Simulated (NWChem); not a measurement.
```
                SMILES          formula  geometry optimised at
-  -------------------  ---------------  ---------------------
A   N[Si@H]1C=N[SiH2]1         CH6N2Si2          PBE0/def2-SVP
B               C[Si]C  C2H6Si, singlet          PBE0/def2-SVP
C  O[Si@@H]1C=N[SiH2]1         CH5NOSi2          PBE0/def2-SVP
D          NC[SiH](F)F         CH5F2NSi          PBE0/def2-SVP
```

Task: Rank by vertical ionisation energy (ΔSCF), lowest first, as NWChem gives it at PBE0/6-31+G*. Flexible species stand in one conformer each, which need not be the lowest.

Result: B (8.08 eV), A (8.49 eV), C (8.78 eV), D (9.43 eV)
